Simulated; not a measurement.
Results of a calculation; reference values are marked as such.
No XXXIX, 64 electrons, occupied as [Kr] 4d10 4f14 5s2 5p2.

Code: a radial shooting solver on a logarithmic mesh with Libxc functionals. Model: Dirac Kohn-Sham, PBE, spin-unpolarised, spherical densities, point nucleus; open shells are shared between the two j in proportion to 2j + 1.

Energy parts (Ry):
part                        energy
total                  -72188.5793
kinetic                 95582.5609
electron-nucleus      -186645.4384
Hartree                 19935.6600
exchange-correlation    -1061.3618

Orbitals (lengths in bohr, moments of r in powers of bohr; r(90%) holds 90 % of the orbital's charge):
| orbital | occ. | eigenvalue (Ry) | <r^2> | r(90%) | small-component weight |
|---|---|---|---|---|---|
| 1s1/2 | 2 | -11121.91 | 0.0001916 | 0.0217 | 1.64e-01 |
| 2s1/2 | 2 | -2240.613 | 0.002772 | 0.0762 | 3.95e-02 |
| 2p1/2 | 2 | -2169.143 | 0.001863 | 0.0654 | 3.96e-02 |
| 2p3/2 | 4 | -1691.080 | 0.003017 | 0.0809 | 3.18e-02 |
| 3s1/2 | 2 | -652.0837 | 0.01802 | 0.185 | 1.38e-02 |
| 3p1/2 | 2 | -620.0406 | 0.01602 | 0.177 | 1.37e-02 |
| 3p3/2 | 4 | -506.4583 | 0.02198 | 0.206 | 1.14e-02 |
| 3d3/2 | 4 | -458.7559 | 0.01625 | 0.183 | 1.13e-02 |
| 3d5/2 | 6 | -437.2860 | 0.01780 | 0.191 | 1.08e-02 |
| 4s1/2 | 2 | -240.6232 | 0.08065 | 0.382 | 5.30e-03 |
| 4p1/2 | 2 | -225.8068 | 0.07926 | 0.382 | 5.19e-03 |
| 4p3/2 | 4 | -193.9161 | 0.1030 | 0.433 | 4.33e-03 |
| 4d3/2 | 4 | -171.3377 | 0.09863 | 0.431 | 4.12e-03 |
| 4d5/2 | 6 | -165.6546 | 0.1054 | 0.445 | 3.93e-03 |
| 4f5/2 | 6 | -136.1141 | 0.09131 | 0.428 | 3.61e-03 |
| 4f7/2 | 8 | -134.4660 | 0.09423 | 0.434 | 3.53e-03 |
| 5s1/2 | 2 | -117.5056 | 0.2846 | 0.704 | 2.23e-03 |
| 5p1/2 | 0.666667 | -110.9019 | 0.2934 | 0.718 | 2.15e-03 |
| 5p3/2 | 1.33333 | -100.1476 | 0.3585 | 0.791 | 1.89e-03 |

The highest occupied level is 5p3/2 at -1362.6 eV. The density falls to 0.001 e/bohr^3 at r = 1.21 bohr.

Timing: the run behind this took 0.15 s of wall time on one thread (processor not recorded).
